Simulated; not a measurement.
`CC(=S)[SiH](F)Cl` → `F[Si]Cl` + `CC=S`  (silylene formation by 1,1-elimination)

Calculated with an electronic-structure code (gas phase, PBE0-D4/def2-TZVP geometries, no zero-point term in ΔE). CBS: MP2 limit from def2 TZ/QZ plus the TZ coupled-cluster correction, frozen cores. This one scheme is used for every species. DFT in def2-TZVPP. HSE06 is defined as in plane-wave codes. Each species was taken in one conformer, which may not be the lowest.

Task: Is it downhill or uphill in electronic energy at CCSD(T)/CBS, and by how much? (Best estimate.)

Result: the program gave: Uphill: ΔE = +151.8 kJ/mol.

Task: What do these levels give: HSE06-D4, r2SCAN, PBE0, HSE06, CAM-B3LYP, MP2/CBS(def2)? (Estimate.)

Result: The calculation gave: HSE06-D4 155.9, r2SCAN 158.9, PBE0 144.6, HSE06 144.7, CAM-B3LYP 134.1, MP2/CBS(def2) 170.4 kJ/mol.

Task: What do rigid-rotor, harmonic-oscillator terms from PBE0-D4/def2-TZVP frequencies (298.15 K, 1 bar) make of the CCSD(T)/CBS value? (An estimate is asked.)

Result: the program gave: ΔZPE = -2.1 kJ/mol, ΔH = +150.9 kJ/mol, ΔS = 162 J/(mol·K), ΔG = +102.7 kJ/mol. Modes under 50 cm⁻¹ make the entropy rough.

Largest T1 diagnostic among the species: 0.016.

Leaving LDA and LC-ωPBE aside and taking each functional with its dispersion term where it has one, the values, not all of them listed here, spread over 42.1 kJ/mol, from BLYP-D4 to r2SCAN0-D4. LDA lies +36.0 kJ/mol from PBE without D4. In def2-TZVPP, CCSD(T) changes the Hartree–Fock value by +12.1 kJ/mol (the triples alone add +2.8 kJ/mol) and MP2 changes it by +30.6 kJ/mol.

Wall-clock times of runs on species here (3 to 10 atoms): BLYP-D4/def2-TZVPP single point (3 runs), 0.75 to 9.6 s each; LC-wPBE/def2-TZVPP single point (3 runs), 1 to 11 s each; PBE0-D4/def2-TZVP relaxation (3 runs), 6 s to 4.2 min each; PBE0-D4/def2-TZVP vibrational analysis (3 runs), 9.5 s to 8 min each. They ran on 2 to 4 threads of AMD EPYC 7R13 or Arm Neoverse V1 (where recorded). Some hosts were shared, and the program was a development build.
